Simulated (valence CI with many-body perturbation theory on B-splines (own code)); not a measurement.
# Bk47+ in brief

Method: relativistic CI+MBPT: four valence electrons over a frozen Dirac-Fock core [Kr] 4d10, radial functions for each j: 7 s, 7 p, 7 d, 7 f, 4 g, 2 h, with the one-electron correlation potential Σ1 (screened to all orders), the two-electron term Σ2, the three-electron term Σ3, Breit, model QED; selected single and double excitations, second order for the rest, scaled by the run's own slope (own B-spline code, finite nucleus).

No measured spectrum was set against this ion. As an estimate, large intervals hold to a few tenths of a per cent, small ones and those within an open d or f shell to about a per cent. The list stops below the first excitations out of the core.

Levels are named by their leading jj configuration (3d3/2^4 stands for four electrons in 3d with j = 3/2), which in mixed levels can hold well under half, so a name can repeat and another be missing.

Rates and lifetimes use the calculated energies. Strong lines usually hold to 10 to 20 %, long lifetimes can be off by a factor of two.

Task: What is the ground level?

Result: (4f5/2^4) J=4, composition 42 % 4f⁴ ⁵I + 38 % 4f⁴ ³H + 8 % 4f⁴ ¹G, g = 0.761.

Task: How well does LS coupling describe the low levels?

Result: Among the lowest 20 levels the leading LS term, summed over configurations, holds 42 % on average. For single configurations the figures are 42 % in LS and 93 % in jj coupling. Terms mix most in the J = 5 level at 216570 cm⁻¹, where the leading one holds 25 %.

Task: What is the ionisation energy?

Result: 2438.8 eV; NIST lists 2410 ± 120 eV (theoretical).

Task: Name the longest-lived excited levels whose lifetime is computed, and their main decay.

Result: (4f5/2^4) J=2 at 48655 cm⁻¹ lives 27.6 s, mostly by E2 to (4f5/2^4) J=4; (4f5/2^3 4f7/2) J=8 at 182170 cm⁻¹ lives 524 ms, mostly by M1 to (4f5/2^3 4f7/2) J=7; (4f5/2^4) J=0 at 149570 cm⁻¹ lives 156 ms, mostly by E2 to (4f5/2^4) J=2.

Time and hardware: the calculation behind this took 2.9 min (wall time) on one thread of Intel Xeon at 2.3 GHz. The host was shared with other jobs, which can slow a run.
